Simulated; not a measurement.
Reactions of C2H9AlSi, SMILES `C[SiH2][CH2][AlH2]`.

Program: an electronic-structure code. Geometries: PBE0-D4/def2-TZVP. ΔE: electronic, gas phase. CCSD(T)/CBS is the MP2 limit (def2-TZVPP, def2-QZVPP) plus CCSD(T) − MP2 in def2-TZVPP, frozen cores. This one scheme is used for every species. DFT in def2-TZVPP. def2 core potentials past Kr. For Br, Se, Te outer-core shells are correlated without core-valence functions, which leaves a few kJ/mol of doubt a bond. Scalar relativity is left out up to krypton. Each species was taken in one conformer, which may not be the lowest. Close contacts that the SMILES don't draw, and that count in the energies: S···Al 2.50 Å in `[AlH2][O]CS[SiH3]`.

```tsv
reaction	r2SCAN-D4 (kcal/mol)	HF/CBS(def2) (kcal/mol)	B2PLYP (kcal/mol)	PBE-D4 (kcal/mol)	CCSD(T)/CBS(def2) (kcal/mol)
`C[SiH2][CH2][AlH2]` + HBr → `C[SiH2]Br` + `[CH3][AlH2]`	-21.2	-24.6	-22.0	-20.1	-21.2
`C[SiH2][CH2][AlH2]` + `CB(N)C=[Se]` → `C[SiH](N)[CH2][AlH2]` + `CBC=[Se]`	17.4	20.1	19.5	18.3	19.0
`C[SiH2][CH2][AlH2]` + `COCS[SiH3]` → `[AlH2][O]CS[SiH3]` + `CC[SiH2]C`	-41.8	-38.4	-40.1	-40.3	-41.2
`C[SiH2][CH2][AlH2]` + `CCCS` → `CCC[S][AlH2]` + `C[SiH2]C`	-26.1	-26.6	-26.0	-25.3	-25.4
`C[SiH2][CH2][AlH2]` + `BN[SiH3]` → `BN([SiH3])[SiH2]C` + `[CH3][AlH2]`	-7.9	-9.7	-8.5	-6.8	-8.7
`C[SiH2][CH2][AlH2]` + `[AlH2][SH]` → `C[SiH2]C[S][AlH2]` + `[AlH3]`	26.4	28.3	26.6	24.7	25.5
`C[SiH2][CH2][AlH2]` + `CN[SiH2]O` → `O[SiH2][NH][AlH2]` + `CC[SiH2]C`	-29.5	-31.0	-30.1	-27.3	-30.1
`C[SiH2][CH2][AlH2]` + `O[Si](O)(O)O` → `O[Si](O)(O)[O][AlH2]` + `C[SiH2]C`	-36.1	-41.6	-37.9	-33.2	-36.3
`C[SiH2][CH2][AlH2]` + `N=C(O)O` → `COC(=N)O` + `[AlH2][CH2][SiH3]`	19.9	16.7	18.7	19.6	19.8
`C[SiH2][CH2][AlH2]` + `C[Te]B(O)O` → `C[SiH2][Te]B(O)O` + `C[CH2][AlH2]`	-6.7	-8.2	-6.8	-7.4	-6.5
```

Largest T1 diagnostic: 0.018, for `CBC=[Se]`.

Wall times of runs on species here (2 to 15 atoms): PBE-D4/def2-TZVPP single point (28 runs), 0.4 to 4.8 s each on 2 to 4 threads, plus one NVIDIA H100 GPU for 2 of the runs; PBE0-D4/def2-TZVP vibrational analysis (20 runs), 3.5 s to 6 min each on 2 to 4 threads, plus one NVIDIA H100 GPU for one of the runs. They ran on various AMD EPYC, Arm Neoverse and Intel Xeon processors (where recorded). Some hosts and some GPUs were shared, and the program was a development build.
